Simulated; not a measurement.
A set of 12 reactions (substitution), with CCSD(T)/CBS values in kJ/mol:

```json
{"reaction": "`FCC(F)Br` + `[NH2][ZnH]` → `FC[NH][ZnH]` + `FCBr`", "ΔE": "7.6"}
{"reaction": "`F[CH2][ZnH]` + CH₃SH → `CS[CH2][ZnH]` + H–F", "ΔE": "-76.2"}
{"reaction": "`C/C(F)=C\\F` + H–F → `FC=C(F)F` + CH₄", "ΔE": "60.3"}
{"reaction": "`OCOC[SiH3]` + `O[SiH2]S` → `O[SiH2]SC[SiH3]` + `OCO`", "ΔE": "-42.2"}
{"reaction": "`CC(C)=O` + `[SH][SnH2][Cl]` → `C[S][SnH2][Cl]` + `CC=O`", "ΔE": "41.3"}
{"reaction": "`CCOC(=O)CCCCl` + H–F → `FCCl` + `CCOC(=O)CC`", "ΔE": "62.1"}
{"reaction": "`CNC[SiH2]Cl` + CH₃NH₂ → `CNCNC` + `[SiH3]Cl`", "ΔE": "37.5"}
{"reaction": "`FC(F)(Cl)C[SiH3]` + `BO` → `BOC[SiH3]` + `FC(F)Cl`", "ΔE": "87.8"}
{"reaction": "`C[N](C)[ZnH]` + `CN[SiH3]` → `CN(C)[SiH3]` + `C[NH][ZnH]`", "ΔE": "-2.3"}
{"reaction": "`OC(O)O` + `BO` → `BOC(O)O` + H₂O", "ΔE": "1.8"}
{"reaction": "`CCC(C)(C)O` + `SB(Cl)Cl` → `CSB(Cl)Cl` + `CCC(C)O`", "ΔE": "14.9"}
{"reaction": "`SCCCS` + `[OH][AlH2]` → `[AlH2][O]CS` + `CCS`", "ΔE": "32.6"}
```

Gas-phase electronic energies from the program, PBE0-D4/def2-TZVP geometries. CCSD(T)/CBS is the MP2 limit (def2-TZVPP, def2-QZVPP) plus CCSD(T) − MP2 in def2-TZVPP, frozen cores. This one scheme is used for every species. DFT in def2-TZVPP. B3LYP here is the variant with VWN-RPA as its local correlation; programs differ in this. Elements past krypton have def2 core potentials. For Br, Sn outer-core shells are correlated without core-valence functions, which leaves a few kJ/mol of doubt a bond. Scalar relativity is left out up to krypton. One conformer a species, not always the lowest. Close contacts that the SMILES don't draw, and that count in the energies: S···Al 2.54 Å in `[AlH2][O]CS`.

Question: Give the mean, mean absolute and largest difference (level minus CCSD(T)/CBS, kJ/mol) for: PBE-D4, r2SCAN-D4, B3LYP-D4, ωB97X-V, ωB97M-V, B2PLYP, r2SCAN, PBE0, B3LYP, HF/def2-TZVPP, CCSD(T)/def2-TZVPP, HF/def2-QZVPP, MP2/def2-QZVPP, CCSD/CBS(def2). (An estimate is asked.)

Answer: Computed: 
```json
{"level": "PBE-D4", "mean": "-5.1", "mean absolute": "8.6", "largest": "-19.2"}
{"level": "r2SCAN-D4", "mean": "-3.3", "mean absolute": "8.0", "largest": "-20.6"}
{"level": "B3LYP-D4", "mean": "-3.6", "mean absolute": "8.4", "largest": "18.4"}
{"level": "ωB97X-V", "mean": "-1.8", "mean absolute": "7.7", "largest": "19.4"}
{"level": "ωB97M-V", "mean": "-0.9", "mean absolute": "5.5", "largest": "15.2"}
{"level": "B2PLYP", "mean": "-2.5", "mean absolute": "8.1", "largest": "-18.5"}
{"level": "r2SCAN", "mean": "-3.5", "mean absolute": "9.0", "largest": "-21.5"}
{"level": "PBE0", "mean": "-3.7", "mean absolute": "8.9", "largest": "-18.9"}
{"level": "B3LYP", "mean": "-4.1", "mean absolute": "13.5", "largest": "-31.2"}
{"level": "HF/def2-TZVPP", "mean": "-2.4", "mean absolute": "13.7", "largest": "37.1"}
{"level": "CCSD(T)/def2-TZVPP", "mean": "-0.3", "mean absolute": "3.6", "largest": "-6.6"}
{"level": "HF/def2-QZVPP", "mean": "-2.6", "mean absolute": "13.7", "largest": "37.1"}
{"level": "MP2/def2-QZVPP", "mean": "0.5", "mean absolute": "3.9", "largest": "-12.9"}
{"level": "CCSD/CBS(def2)", "mean": "0.5", "mean absolute": "1.5", "largest": "5.1"}
```

The largest T1 diagnostic in the set is 0.016, for `[NH2][ZnH]` (customary mark 0.02).

CCSD(T)/CBS is a level of theory with its own doubt, and the functionals carry their triple-zeta basis error, so these figures describe this set and don't rank the functionals.

Wall times of runs on species here (2 to 20 atoms): PBE-D4/def2-TZVPP single point (45 runs), 0.2 to 8.5 s each on 2 to 4 threads, plus one NVIDIA H100 GPU for 3 of the runs; r2SCAN-D4/def2-TZVPP single point (45 runs), 0.45 to 15 s each on 2 to 4 threads, plus one NVIDIA H100 GPU for 3 of the runs; B97M-V/def2-TZVPP single point (33 runs), 0.45 to 14 s each on 2 to 4 threads; CCSD(T)/def2-QZVPP single point (9 runs), 0.75 to 37 s each on 2 to 4 threads, plus one NVIDIA H100 GPU for one of the runs; PBE0-D4/def2-TZVP relaxation (44 runs), 0.76 to 79 s each on 2 to 4 threads, plus one NVIDIA H100 GPU for 3 of the runs; PBE0-D4/def2-TZVP vibrational analysis (33 runs), 0.8 s to 5.9 min each on 2 to 4 threads. They ran on various AMD EPYC, Arm Neoverse and Intel Xeon processors (where recorded). Some hosts and some GPUs were shared, so the times are rough. The program was a development build.
